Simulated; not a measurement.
System: CdCl, net charge 0, doublet state. SMILES of the parent species: [Cl][Cd]
Geometry: optimised at B3LYP-D3(BJ)/def2-TZVP.

Wanted: atomisation energy, in kcal/mol. Set-up: def2 sets with scalar-relativistic core potentials past Kr; UHF or UKS for open shells; no spin-orbit coupling; atomisation electronic, to ground-state atoms; LANL2DZ with its own core potentials from Na on. First-principles rows: single points at B3LYP-D3(BJ) geometries. The spin state of an ion or metal species was assumed, not searched.

```csv
species,coefficient,"E at B3LYP/LANL2DZ, Eh","E at PBE0/def2-TZVPD, Eh"
"[Cl][Cd] as doublet, charge 0",-1,-63.03715,-627.84457
Cd atom,+1,-48.07965,-167.77479
Cl atom,+1,-14.89606,-459.99797
```

 1 Eh = 627.5095 kcal/mol.

Question: Work the quantity out at each level.

Answer: 
- B3LYP/LANL2DZ: the sum of coefficient times E is 0.06144 Eh, or 38.55 kcal/mol. Result: 38.6 kcal/mol.
- PBE0/def2-TZVPD: the sum of coefficient times E is 0.07181 Eh, or 45.06 kcal/mol. Result: 45.1 kcal/mol.
